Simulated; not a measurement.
Harmonic frequencies (cm⁻¹) at PBE0-D4/def2-TZVP from the program: 105, 202, 229, 258, 391, 508, 552, 651, 817, 877, 880, 905, 1003, 1096, 1140, 1272, 1346, 1401, 1470, 1493, 2145, 2159, 2168, 3047, 3053, 3123, 3131.

**Question.** Which molecule is it?
A. `FC[CH2][GeH3]`
B. `OC[SiH](F)CF`
C. `[BH2][GaH][SiH2]C`
D. `C[CH](F)[GeH3]`

**Answer.** D.

Wall times of runs on species here: PBE0-D4/def2-TZVP vibrational analysis (4 runs), 1.7 to 4.3 min each. They ran on 4 threads of various AMD EPYC, Arm Neoverse and Intel Xeon processors (where recorded). Some shared hosts; development build.
